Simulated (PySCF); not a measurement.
**MP2, SCS-MP2 and SOS-MP2 from spin components**

System: C3H9O (SMILES CC[OH+]C), charge +1, singlet, at a GFN2-xTB geometry. Level: PySCF with MP2/STO-3G. Sums are taken with unrounded values, so a last digit can differ.

Here is a job for PySCF.
```python
from pyscf import gto, scf, mp

mol = gto.M(
    atom='''
O     0.055860   -0.683295    0.107833
C    -0.012671    0.787353    0.041156
C     1.383552   -1.240263   -0.035699
C    -1.466050    1.193338   -0.026071
H     0.461946    1.147552    0.955865
H     0.549215    1.139493   -0.828412
H     1.304079   -2.323401    0.045147
H     1.839526   -0.965594   -0.987662
H     1.992555   -0.865917    0.786309
H    -1.934765    0.853175   -0.947307
H    -2.018117    0.804241    0.825532
H    -1.534529    2.277279   -0.000677
H    -0.535775   -1.043035   -0.587769
''',
    basis='sto-3g',
    charge=1,
    spin=0,
    verbose=4,
)

mf = scf.RHF(mol)
mf.kernel()

pt = mp.MP2(mf)
pt.kernel()
print('E(MP2) = %.10f' % pt.e_tot)
```

It gave an SCF energy of -191.113268 Eh, a same-spin correlation energy of -0.021875 Eh and an opposite-spin one of -0.180556 Eh.

Problem. Work out the MP2, SCS-MP2 (6/5 and 1/3) and SOS-MP2 (1.3 and 0) correlation and total energies.

Solution. MP2: -0.180556 + (-0.021875) = -0.202431 Eh, total -191.315699 Eh, as the program printed. SCS-MP2: 1.2 × (-0.180556) + (-0.021875)/3 = -0.223958 Eh, total -191.337227 Eh. SOS-MP2: 1.3 × (-0.180556) = -0.234722 Eh, total -191.347991 Eh. Opposite spins carry 89 % of the MP2 correlation; same-spin pairs are already kept apart by exchange.
